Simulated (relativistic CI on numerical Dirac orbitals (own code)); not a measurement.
## Db XCV: computed level list

These numbers are calculated, not measured: Dirac-Coulomb-Breit CI, separate exchange-only KLI orbitals for each configuration, model QED, unscaled Slater integrals (own radial code, finite nucleus).

Configuration list (outside the closed core [Ne]): 3s, 3p, 3d, 4s, 4p, 4d, 4f, 5s, 5p, 5d, 5f, 5g, 6s, 6p, 6d, 7s, 7p. Levels of other configurations are missing.

The lowest level is 3s ²S1/2, with 100 % of that term; Hund's rules for 3s give ²S with J = 1/2, in agreement.

```
No.  Configuration  Term    J   E (eV)    %  Next component (%)  Landé g  jj configuration (%)
  1             3s    ²S  1/2      0.0  100                        1.957              3s (100)
  2             3p   ²P°  1/2    284.2  100                        0.620           3p1/2 (100)
  3             3p   ²P°  3/2   2432.5  100                        1.303           3p3/2 (100)
  4             3d    ²D  3/2   2720.3  100                        0.769           3d3/2 (100)
  5             3d    ²D  5/2   3139.2  100                        1.172           3d5/2 (100)
  6             4s    ²S  1/2   7944.9  100                        1.978              4s (100)
  7             4p   ²P°  1/2   8059.6  100                        0.642           4p1/2 (100)
  8             4p   ²P°  3/2   8936.4  100                        1.317           4p3/2 (100)
  9             4d    ²D  3/2   9045.1  100                        0.782           4d3/2 (100)
 10             4d    ²D  5/2   9226.2  100                        1.184           4d5/2 (100)
 11             4f   ²F°  5/2   9276.9  100                        0.841           4f5/2 (100)
 12             4f   ²F°  7/2   9356.9  100                        1.128           4f7/2 (100)
 13             5s    ²S  1/2  11423.9  100                        1.987              5s (100)
 14             5p   ²P°  1/2  11480.5  100                        0.651           5p1/2 (100)
 15             5p   ²P°  3/2  11918.6  100                        1.323           5p3/2 (100)
 16             5d    ²D  3/2  11971.6  100                        0.789           5d3/2 (100)
 17             5d    ²D  5/2  12064.8  100                        1.190           5d5/2 (100)
 18             5f   ²F°  5/2  12090.3  100                        0.847           5f5/2 (100)
 19             5f   ²F°  7/2  12131.6  100                        1.133           5f7/2 (100)
 20             5g    ²G  7/2  12134.8  100                        0.879           5g7/2 (100)
 21             5g    ²G  9/2  12159.0  100                        1.102           5g9/2 (100)
 22             6s    ²S  1/2  13243.6  100                        1.992              6s (100)
 23             6p   ²P°  1/2  13275.4  100                        0.656           6p1/2 (100)
 24             6p   ²P°  3/2  13524.4  100                        1.326           6p3/2 (100)
 25             6d    ²D  3/2  13554.3  100                        0.792           6d3/2 (100)
 26             6d    ²D  5/2  13608.3  100                        1.193           6d5/2 (100)
 27             7s    ²S  1/2  14311.3  100                        1.995              7s (100)
 28             7p   ²P°  1/2  14330.9  100                        0.659           7p1/2 (100)
 29             7p   ²P°  3/2  14485.6  100                        1.329           7p3/2 (100)
```

Energies count from the lowest computed level; ° marks odd parity. Filled j subshells are mostly left out of the jj labels.

The mean weight of the leading LS term, summed over parents, in these 29 levels is 100 %, and that of the leading jj configuration (from the same eigenvectors) 100 %.

At this charge energies of transitions that change n are usually good to better than 1 %, and those within a shell (Δn = 0) to a few per cent.

Timing: the run behind this took 1.2 s of wall time on one thread (processor not recorded).
